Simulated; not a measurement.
Values are calculated unless marked as measured or tabulated.
The rutherfordium ion Rf2+, [Rn] 5f14 7s2. Level of theory: non-relativistic Kohn-Sham, PBE, spin-polarised, spherical densities, point nucleus (a radial shooting solver on a logarithmic mesh with Libxc functionals). Every spin shell is full or empty, so the densities are truly spherical. Functionals are evaluated on that one density, not self-consistently. Rank these orbital-free kinetic functionals by their error against the exact value of the orbitals, and give that value: Thomas-Fermi, von Weizsacker, TF + vW, TF + vW/5, APBEK, Perdew 92, Thakkar, Pearson, PG1.

Answer. Exact: 34334.7 hartree. From best to worst, with 100 (|E| - |E exact|)/|E exact| (equal figures are ties): APBEK +0.06, Perdew 92 -0.62, Pearson -0.75, Thakkar -0.84, TF + vW/5 +2.25, Thomas-Fermi -4.23, PG1 +11.22, TF + vW +28.17, von Weizsacker -67.60.

Run time: the calculation behind this needed 0.52 s of wall time on one thread (processor not recorded).
